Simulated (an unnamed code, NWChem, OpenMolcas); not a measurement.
Worked example: C2HCl2Si → SiCl2 + C2H

Species: C2HCl2Si `C#C[Si](Cl)Cl`, doublet; SiCl2 `Cl[Si]Cl`, singlet; C2H `[C]#C`, doublet. 

Shapes, held fixed at every level: PBE0-D4/def2-TZVP. Programs: unnamed code, NWChem 7.3.0, OpenMolcas 26.06. A level may come from different programs for different species; with the same settings they agree closely. Electronic energies: no zero-point or thermal term.

At PBE0/def2-SVP; 1 Eh = 2625.50 kJ/mol:

```
 species   energy (Eh)
C2HCl2Si  -1285.740929
   SiCl2  -1209.150011
     C2H    -76.450046
```

Task: Work out ΔE of the reaction at this level.

Result: 
1. Products less reactants: (-1209.150011) + (-76.450046) − [(-1285.740929)] = 0.140872 Eh = +369.9 kJ/mol.

Other levels give +279.8 (HF/3-21G) to +352.7 kJ/mol (B3LYP/6-31G* (spherical functions)). No measured value is set beside it here. Spin contamination: C2HCl2Si (⟨S²⟩ up to 0.98), C2H (⟨S²⟩ up to 1.27). Open shells run unrestricted. PBE0/def2-SVP lies outside the range of all other levels here, so it shouldn't be taken on trust. The median of the other levels is +298.0 kJ/mol.
